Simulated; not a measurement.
`[CH3][Sn]([CH3])([OH])[OH]` → CH₃OH + `[CH3][Sn][OH]` at 700 K and 1 bar (stannylene formation by 1,1-elimination).

Computed with an electronic-structure code on PBE0-D4/def2-TZVP structures; ΔE is electronic, products minus reactants. CCSD(T)/CBS adds triple-zeta CCSD(T) − MP2 to the extrapolated MP2 energy (def2 sets, frozen cores). This one scheme is used for every species. def2 core potentials past Kr. For Sn outer-core shells are correlated without core-valence functions, which leaves a few kJ/mol of doubt a bond. One conformer a species, not always the lowest.

| species | CCSD(T)/CBS energy (Eh) | H − E (kJ/mol) | S (J/(mol·K)) |
| --- | --- | --- | --- |
| `[CH3][Sn]([CH3])([OH])[OH]` | -445.35687 | 359.4 | 562.0 |
| CH₃OH | -115.61712 | 170.8 | 288.5 |
| `[CH3][Sn][OH]` | -329.68108 | 180.6 | 395.6 |

H − E and S are ideal-gas, rigid-rotor, harmonic terms from PBE0-D4/def2-TZVP, for one conformer and one mirror image of each species. 1 Eh = 2625.50 kJ/mol, R = 8.31446 J/(mol·K).

**Question.** By hand: ΔE, ΔH, ΔS and ΔG.

**Answer.** ΔE = (-115.61712) + (-329.68108) − (-445.35687) = 0.05867 Eh = 154.0 kJ/mol. Δ(H − E) = 170.8 + 180.6 − 359.4 = -8.0, so ΔH = 146.0 kJ/mol. ΔS = 288.5 + 395.6 − 562.0 = 122.1 J/(mol·K). ΔG = 146.0 − 700 × (122.1)/1000 = 60.5 kJ/mol.

**Question.** By hand: the equilibrium constant, and the temperature at which ΔG would vanish if ΔH and ΔS stayed fixed.

**Answer.** log₁₀ K = −ΔG/(RT ln 10) = -4.5. ΔG = 0 at ΔH/ΔS = 1196 K.

The number of gas molecules changes by +1, which sets the sign of ΔS. A doubt of 5 kJ/mol in ΔE shifts log₁₀ K by 0.4 here. Other conformers and mirror images would add mixing entropy, several J/(mol·K) or more a flexible species. Modes under 60 cm⁻¹, often nearly free rotors, make the harmonic entropy too high. These are equilibria of isolated gas molecules and say nothing of rates. Largest T1 diagnostic: 0.016 (customary marks: 0.02 for closed shells, 0.045 for open ones).

Wall times of runs on species here (6 to 13 atoms): PBE0-D4/def2-TZVP relaxation (3 runs), 6 s to 2.2 min each; PBE0-D4/def2-TZVP vibrational analysis (3 runs), 29 s to 4.9 min each. They ran on 2 to 4 threads of AMD EPYC 7R13 or Arm Neoverse V2 (where recorded). Some hosts were shared with other jobs. The program was a development build.
